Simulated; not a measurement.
Results of a calculation; reference values are marked as such.
Species: Np77+. Configuration: [Ne] 3s2 3p4.

Level of theory: non-relativistic Kohn-Sham, LB94 model potential, spin-polarised, spherical densities, point nucleus; open shells are filled with parallel spins first (spin-orbit coupling, left out, can overturn this in heavy ions); relativity is left out, which matters for an element this heavy (a radial shooting solver on a logarithmic mesh with Libxc functionals).

Energy parts (hartree):
part                   energy
kinetic            18816.5749
electron-nucleus  -38955.7080
Hartree             1524.9634
(The LB94 potential has no energy functional, so no total or exchange-correlation energy is given.)

Orbitals (lengths in bohr, moments of r in powers of bohr):
orbital	occ.	eigenvalue (hartree)	<r^4>
1s up	1	-4037.454	3.123e-07
1s down	1	-4037.454	3.122e-07
2s up	1	-902.0540	0.00004599
2s down	1	-902.0025	0.00004601
2p up	3	-884.0598	0.00002831
2p down	3	-883.8180	0.00002835
3s up	1	-375.3384	0.001140
3s down	1	-374.6346	0.001140
3p up	3	-368.2521	0.0009496
3p down	1	-367.6517	0.0009483

The highest occupied level is 3p down at -10004.3 eV. The density falls to 0.001 e/bohr^3 at r = 0.47 bohr. Spin moment in Bohr magnetons: 2. The spin density at the nucleus is 0.01 e/bohr^3 (1s -20.18, 2s 36.93, 3s -16.74). For comparison, the ionisation energy in NIST's Atomic Spectra Database is 10300 eV (theoretical). In exact Kohn-Sham theory the highest level is minus the ionisation energy; the functional's error, spin-orbit coupling or QED terms that a run lacks, the filling of open shells and the uncertainty of a tabulated value can all part the two.

The run behind this took 0.17 s of wall time on one thread (processor not recorded).
